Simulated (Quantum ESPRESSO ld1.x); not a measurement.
Values are calculated unless marked as measured or tabulated.
Am82+, 13 electrons, occupied as [Ne] 3s2 3p1. Level of theory: scalar-relativistic Kohn-Sham, LDA (Slater exchange, VWN5 correlation), spin-polarised, spherical densities, point nucleus; open shells are filled with parallel spins first (ld1.x of Quantum ESPRESSO 7.5).

Unscreened Slater integrals over Kohn-Sham orbitals (eV). They are taken over the spin-up orbitals. Empty in this configuration: 3d, 4s.

integral,value
"F0(4s,4s)",99.271
"F0(4s,3d)",123.34
"G2(4s,3d)",12.430
"F0(4s,3p)",120.73
"G1(4s,3p)",13.148
"F0(4s,3s)",121.04
"G0(4s,3s)",10.197
"F0(3d,3d)",207.17
"F2(3d,3d)",107.88
"F4(3d,3d)",69.992
"F0(3d,3p)",192.07
"F2(3d,3p)",91.788
"G1(3d,3p)",95.761
"G3(3d,3p)",64.909
"F0(3d,3s)",193.65
"G2(3d,3s)",78.874
"F0(3p,3p)",183.78
"F2(3p,3p)",91.099
"F0(3p,3s)",184.63
"G1(3p,3s)",119.80
"F0(3s,3s)",185.97

Derived for the open shells (J is the average intra-shell exchange parameter used in DFT+U). 3p: J = F2/5 = 18.22 eV.

Timing: the calculation behind this took 0.8 s of wall time on one thread (processor not recorded).
